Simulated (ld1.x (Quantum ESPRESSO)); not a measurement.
# LDA (PZ) RRKJ dataset for B, scalar-relativistic all-electron reference.

```
Element                 : boron
Generator               : ld1.x (Quantum ESPRESSO) 7.5
Type                    : norm-conserving RRKJ (Kleinman–Bylander form)
Functional              : LDA (PZ)
Relativity              : scalar-relativistic
Frozen core             : [He]
Valence charge          : 3
Reference configuration : 2s2 2p1
Partial waves           : 2s (bound): rc 1.45 bohr; 2p (bound): rc 2.60 bohr
Local potential         : all-electron potential smoothed inside 2.15 bohr (lloc = -2)
Core correction         : none
```

All-electron outer shells of the reference configuration (LDA (PZ), scalar-relativistic, ld1.x):

```json
{"shell": "1s", "level (eV)": "-178.66", "outermost node (bohr)": "–", "outermost maximum (bohr)": "0.21"}
{"shell": "2s", "level (eV)": "-9.39", "outermost node (bohr)": "0.46", "outermost maximum (bohr)": "1.52"}
{"shell": "2p", "level (eV)": "-3.72", "outermost node (bohr)": "–", "outermost maximum (bohr)": "1.55"}
```

Results:

- Cutoffs needed: 35 Ry and 45 Ry (the cutoffs (Ry, on a coarse ladder) from which the occupation-weighted sum of valence levels, in a spherical-Bessel basis at the reference potential, stays within 10 and 1 mRy of its value at 400 Ry)
- Ghost test: ghost state, extra bound levels that the all-electron valence spectrum of the same l lacks: s at -13.2 eV; a true bound ghost makes a file unfit for plane-wave use (spherical-Bessel basis up to 400 Ry, 20 bohr box)
- Configuration tests: 5 of 9 tests not solved or not reliable; not counted: 2s2 2p0.5 (solver errors, printed error -33.6 eV); 2s1 2p1 (solver errors, printed error -20.4 eV); 2s2 2p0 (solver errors, printed error -11.1 eV); 2 more

Generation and tests took about 0.85 s on one core of a shared server CPU.
